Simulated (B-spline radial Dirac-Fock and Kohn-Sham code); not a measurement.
**K emission of Ds⁵⁺**

System: Ds⁵⁺ in the configuration [Rn] 5f14 6d5 (predicted ground configuration).

Model: a relativistic independent-particle model: LDA orbitals of the hole state, radiative multipoles to third order, Auger rates from the Coulomb interaction with a continuum orbital, Dirac-Fock energies. Program: an atomic code on a B-spline grid.

```tsv
line	multipole	energy (eV)	width (meV)	share (%)
K-L1	M1	144865.7	883	0.482
Kα2 (K-L2)	E1	145940.4	57400	31.4
Kα1 (K-L3)	E1	155595.8	82400	45.0
K-M1	M1	171788.4	285	0.156
Kβ3 (K-M2)	E1	172293.3	9520	5.20
Kβ1 (K-M3)	E1	174633.4	20000	11.0
Kβ5'' (K-M4)	E2	175401.5	498	0.272
Kβ5' (K-M5)	E2	175807.3	498	0.272
K-N1	M1	178852.1	88.5	0.0484
Kβ2'' (K-N2)	E1	179095.0	2460	1.35
Kβ2' (K-N3)	E1	179761.2	5670	3.10
K-N4	E2	180136.0	166	0.0907
K-N5	E2	180245.9	168	0.0918
K-O1	M1	180956.8	27.0	0.0147
K-O2	E1	181064.8	691	0.378
K-O3	E1	181249.5	1600	0.872
K-O4	E2	181408.1	43.8	0.0240
K-O5	E2	181435.0	43.9	0.0240
K-P2	E1	181599.2	150	0.0822
K-P3	E1	181638.5	319	0.174
```

The listed lines hold 100.0 % of the radiative rate. The radiative width is 183 eV in the length form and 187 eV in the velocity form; the two differ because the transition energies are not eigenvalue differences of the potential that gave the orbitals. Kα2/Kα1 is 0.696 and Kβ/Kα is 0.302.

Values without a named source are computed, but for edge energies of neutral atoms, which are taken from tables.
